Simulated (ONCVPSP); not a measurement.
**Scattering properties, ONCV potential for Am (Z = 95)**

ONCVPSP 4.0.1 input, shortened (lines: element, Z, core and valence counts, functional; n l f; lmax; l rc ep ncon nbas qcut; lloc lpopt rc5 dvloc0; l nproj debl; icmod fcfact rcfact), PBE, scalar-relativistic:

```
  Am 95.00   13    5        4      upf
    1    0    2.00
    2    0    2.00
    2    1    6.00
    3    0    2.00
    3    1    6.00
    3    2   10.00
    4    0    2.00
    4    1    6.00
    4    2   10.00
    4    3   14.00
    5    0    2.00
    5    1    6.00
    5    2   10.00
    5    3    7.00
    6    0    2.00
    6    1    6.00
    7    0    1.75
    7    1    0.25
    3
    0    2.50    0.00    4    8    4.60
    1    2.90    0.00    3    7    4.10
    2    2.20    0.05    4    8    4.20
    3    1.80    0.00    4    8    9.90
    4    5    1.40   -1.00
    0    2    3.80
    1    3    2.60
    2    2    2.40
    3    2    0.90
    0    0.00    0.00
```

The phase is arctan(r·R′/R) of the radial function R(r), unwrapped; energies in Ha, scanned from -3 to 5 Ha. A pole is an energy at which the radial function vanishes at the test radius. The pseudo phase is shifted by a multiple of π to meet the all-electron one at the reference energy, and phase errors are pseudo minus all-electron; the curves can meet again beyond the range given. Levels narrower than the energy grid can be missing from the lists of poles. Where the grid stepped over a known ghost or core level, its pole and its step of π were put in at the level’s energy.

```csv
channel,radius (bohr),reference energy (Ha),"poles, all-electron","poles, pseudo",unbroken range about the reference energy with phases within 0.05 rad,phase error 1 Ha above the reference energy (rad)
s,2.54,-0.15,"-1.79, 2.36","-1.79, -1.68, 2.33",-1.7 to 3.8,+0.000
p,2.94,-0.04,"-0.74, 2.23","-0.74, 2.23, 3.67",below 3.5,-0.000
d,2.23,0.05,1.61,1.61,below 3.6,-0.000
f,1.83,-0.11,0.39,0.39,the whole range,+0.000
```

Note: ghosts flagged at negative energy: s at -45.7 eV; GHOST(+) flagged for p at 99.9 eV, d at 151.5 eV. A true bound ghost makes a file unfit for plane-wave use.

Phases in the d channel:

```json
{"E (Ha)": "-2.98", "all-electron": "1.331", "pseudo": "1.327"}
{"E (Ha)": "-2.54", "all-electron": "1.300", "pseudo": "1.297"}
{"E (Ha)": "-2.10", "all-electron": "1.257", "pseudo": "1.255"}
{"E (Ha)": "-1.66", "all-electron": "1.192", "pseudo": "1.189"}
{"E (Ha)": "-1.22", "all-electron": "1.074", "pseudo": "1.072"}
{"E (Ha)": "-0.78", "all-electron": "0.812", "pseudo": "0.809"}
{"E (Ha)": "-0.34", "all-electron": "0.053", "pseudo": "0.052"}
{"E (Ha)": "0.10", "all-electron": "-0.924", "pseudo": "-0.924"}
{"E (Ha)": "0.54", "all-electron": "-1.294", "pseudo": "-1.295"}
{"E (Ha)": "0.98", "all-electron": "-1.450", "pseudo": "-1.450"}
{"E (Ha)": "1.42", "all-electron": "-1.540", "pseudo": "-1.540"}
{"E (Ha)": "1.86", "all-electron": "-1.607", "pseudo": "-1.607"}
{"E (Ha)": "2.30", "all-electron": "-1.670", "pseudo": "-1.670"}
{"E (Ha)": "2.74", "all-electron": "-1.745", "pseudo": "-1.745"}
{"E (Ha)": "3.18", "all-electron": "-1.861", "pseudo": "-1.865"}
{"E (Ha)": "3.62", "all-electron": "-2.121", "pseudo": "-2.163"}
{"E (Ha)": "4.06", "all-electron": "-3.021", "pseudo": "-3.401"}
{"E (Ha)": "4.50", "all-electron": "-4.084", "pseudo": "-4.328"}
{"E (Ha)": "4.94", "all-electron": "-4.391", "pseudo": "-4.583"}
```

The phases are scanned on a grid, which can step over a narrow ghost, so a range of agreement may be shorter than given.

Run time: the ONCVPSP run behind this needed 7.2 s on one thread (processor not recorded).
